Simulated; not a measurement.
Start from `N=C(O)Br` and change one atom or group to get `N=C(O)[SiH2][SeH]`.

PBE0-D4/def2-TZVP geometries, multiplicity 1. Each molecule was computed in one conformer, which needn't be the lowest.

Scalar relativity is left out up to krypton.

```tsv
property	`N=C(O)Br`
LUMO energy (PBE0/def2-TZVPP) / eV	-0.36
HOMO–LUMO gap (PBE/def2-TZVPP) / eV	5.46
HOMO–LUMO gap (B3LYP/def2-TZVPP) / eV	7.27
size of the dipole moment (B3LYP/def2-TZVPP) / D	3.02
HOMO energy (PBE/def2-TZVPP) / eV	-6.78
HOMO–LUMO gap (PBE0/def2-TZVPP) / eV	7.87
```

(1) What does the change do to each property? (Estimate.)

Results:

(1) Computed: 
```json
{"property": "LUMO energy (PBE0/def2-TZVPP) / eV", "`N=C(O)[SiH2][SeH]`": "-0.76", "shift": "-0.40"}
{"property": "HOMO–LUMO gap (PBE/def2-TZVPP) / eV", "`N=C(O)[SiH2][SeH]`": "4.25", "shift": "-1.21"}
{"property": "HOMO–LUMO gap (B3LYP/def2-TZVPP) / eV", "`N=C(O)[SiH2][SeH]`": "5.90", "shift": "-1.37"}
{"property": "size of the dipole moment (B3LYP/def2-TZVPP) / D", "`N=C(O)[SiH2][SeH]`": "2.07", "shift": "-0.95"}
{"property": "HOMO energy (PBE/def2-TZVPP) / eV", "`N=C(O)[SiH2][SeH]`": "-5.95", "shift": "0.83"}
{"property": "HOMO–LUMO gap (PBE0/def2-TZVPP) / eV", "`N=C(O)[SiH2][SeH]`": "6.34", "shift": "-1.53"}
```

With PBE0 the HOMO rises by 1.13 eV and the LUMO falls by 0.40 eV, so the gap narrows by about 1.53 eV. PBE moves the HOMO by 0.83 eV and ωB97M-V by 1.19 eV. Dipoles are sizes alone; their direction can turn.

B3LYP here is the variant with VWN-RPA as its local correlation; programs differ in this.

Spin–orbit coupling is left out; it splits and shifts lone-pair levels of the heavy atoms by tenths of an eV.

Positive LUMOs are unbound, so they and the gaps depend on the basis.

Wall-clock times of runs on species here (6 to 10 atoms): PBE0-D4/def2-TZVPP single point (2 runs), 2.2 to 4.3 s each on 2 to 4 threads; B97M-V/def2-TZVPP single point, 7 s on 2 threads; wB97M-V/def2-TZVPP single point (2 runs), 8 to 16 s each on 2 to 4 threads; PBE0-D4/def2-TZVP relaxation (2 runs), 19 to 83 s each on 2 to 4 threads; PBE0-D4/def2-TZVP vibrational analysis, 67 s on 2 threads. They ran on Arm Neoverse V1 or Arm Neoverse V2. The hosts were shared, so the times are rough. The program was a development build.
